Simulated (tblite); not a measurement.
Compound: C4H2N2S.
Numbering: `[N:1]#[C:2][c:3]1[cH:4][n:5][cH:6][s:7]1` (hydrogens: H8 on C4; H9 on C6)

Computed with GFN2-xTB (tblite), gas phase: L-BFGS steps from a force-field or distance-geometry start until the largest atomic force falls under 0.01 eV/Å.

The end geometry, which sets the zero of energy:
```
atom  x, y, z in Å
N1      3.2297    0.1985   -0.0418
C2      2.0831    0.1738   -0.0438
C3      0.6867    0.1366   -0.0439
C4     -0.1290   -0.9105    0.3165
N5     -1.4451   -0.6642    0.2172
C6     -1.6798    0.5263   -0.2037
S7     -0.2801    1.4942   -0.5305
H8      0.2128   -1.8706    0.6573
H9     -2.6648    0.9220   -0.3525
```

Problem. These geometries come from the run, each turned onto the end geometry. Order them by energy, lowest first.
A.
```
atom  x, y, z in Å
N1      3.2219    0.0927   -0.0084
C2      2.0781    0.1763   -0.0443
C3      0.6833    0.1883   -0.0592
C4     -0.1056   -0.8769    0.3059
N5     -1.4248   -0.6637    0.2158
C6     -1.6884    0.5206   -0.2025
S7     -0.3085    1.5260   -0.5388
H8      0.2470   -1.8321    0.6450
H9     -2.6895    0.8749   -0.3387
```
B.
```
atom  x, y, z in Å
N1      3.3195    0.0827   -0.0058
C2      2.1404    0.1349   -0.0280
C3      0.7461    0.1830   -0.0540
C4     -0.1008   -0.8732    0.3003
N5     -1.4617   -0.6072    0.1977
C6     -1.7594    0.5304   -0.2082
S7     -0.2708    1.5276   -0.5382
H8      0.2578   -1.8027    0.6362
H9     -2.8576    0.8306   -0.3252
```
C.
```
atom  x, y, z in Å
N1      3.2269    0.1370   -0.0225
C2      2.0799    0.1742   -0.0435
C3      0.6821    0.1621   -0.0514
C4     -0.1213   -0.8937    0.3117
N5     -1.4415   -0.6696    0.2181
C6     -1.6894    0.5192   -0.2014
S7     -0.3027    1.5064   -0.5333
H8      0.2534   -1.8419    0.6479
H9     -2.6738    0.9124   -0.3508
```
D.
```
atom  x, y, z in Å
N1      3.2347    0.0884   -0.0071
C2      2.0884    0.1666   -0.0406
C3      0.6894    0.1899   -0.0600
C4     -0.1101   -0.8677    0.3037
N5     -1.4284   -0.6578    0.2126
C6     -1.6887    0.5267   -0.2041
S7     -0.3188    1.5277   -0.5394
H8      0.2405   -1.8215    0.6412
H9     -2.6934    0.8539   -0.3314
```
E.
```
atom  x, y, z in Å
N1      3.2586    0.0861   -0.0067
C2      2.1189    0.1518   -0.0347
C3      0.7054    0.1856   -0.0579
C4     -0.1151   -0.8625    0.3014
N5     -1.4365   -0.6416    0.2067
C6     -1.7029    0.5376   -0.2083
S7     -0.3214    1.5238   -0.5378
H8      0.2427   -1.8108    0.6378
H9     -2.7362    0.8360   -0.3257
```

Solution. C (0.005 eV), A (0.014 eV), D (0.023 eV), E (0.060 eV), B (0.439 eV).

In the order of the answer:

| step | E above end (eV) | largest force (eV/Å) | rms force component (eV/Å) | rms distance from end (Å) | rms bond change (Å) | bond most changed (Å) |
| --- | --- | --- | --- | --- | --- | --- |
| 16 | 0.005 | 0.13 | 0.042 | 0.031 | 0.001 | C3–S7 -0.002 |
| 9 | 0.014 | 0.16 | 0.066 | 0.053 | 0.003 | C6–S7 +0.007 |
| 7 | 0.023 | 0.38 | 0.123 | 0.059 | 0.004 | C6–H9 -0.008 |
| 5 | 0.060 | 1.30 | 0.334 | 0.070 | 0.010 | C3–S7 +0.017 |
| 2 | 0.439 | 3.79 | 1.411 | 0.106 | 0.047 | C6–S7 +0.089 |

What follows is the cost of the whole relaxation. Time: 0.39 s. Hardware: Intel Xeon at 2.50 GHz, one thread, shared host.
